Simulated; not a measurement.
The numbers below are computed, except where a source is named.
Problem. The mean radii <r> (bohr) of the occupied orbitals of an atom or ion are listed with their occupations. Level of theory: Dirac Kohn-Sham, PBE, spin-unpolarised, spherical densities, finite nucleus; Fermi nuclear charge, rms radius of each element as measured or else 0.836 A^(1/3) + 0.57 fm (a radial shooting solver on a logarithmic mesh with Libxc functionals).

| orbital | occ. | <r> |
|---|---|---|
| 1s1/2 | 2 | 0.009997 |
| 2s1/2 | 2 | 0.04099 |
| 2p1/2 | 2 | 0.03187 |
| 2p3/2 | 4 | 0.04508 |
| 3s1/2 | 2 | 0.1085 |
| 3p1/2 | 2 | 0.1003 |
| 3p3/2 | 4 | 0.1238 |
| 3d3/2 | 4 | 0.1056 |
| 3d5/2 | 6 | 0.1120 |
| 4s1/2 | 2 | 0.2324 |
| 4p1/2 | 2 | 0.2278 |
| 4p3/2 | 4 | 0.2704 |
| 4d3/2 | 4 | 0.2616 |
| 4d5/2 | 6 | 0.2729 |
| 4f5/2 | 6 | 0.2516 |
| 4f7/2 | 8 | 0.2568 |
| 5s1/2 | 2 | 0.4534 |
| 5p1/2 | 2 | 0.4592 |
| 5p3/2 | 4 | 0.5326 |
| 5d3/2 | 4 | 0.5521 |
| 5d5/2 | 6 | 0.5712 |
| 6s1/2 | 1 | 0.8083 |
| 5f5/2 | 4 | 0.6067 |

Name the element and its charge.

Solution. Z = 111, roentgenium, charge +28: Rg28+ in [Xe] 4f14 5d10 5f(5/2: 4, 7/2: 0) 6s1. The 1s radius gives Z: for a bare nucleus <r> = (2 gamma + 1)/(2Z) with gamma = sqrt(1 - (Z/c)^2), 0.009788 bohr for Z = 111, and screening makes it slightly larger (0.009997 here). The occupations add up to 83, and the charge is Z minus that.

Run time: the calculation behind this took 0.19 s (wall time) on one thread (processor not recorded).
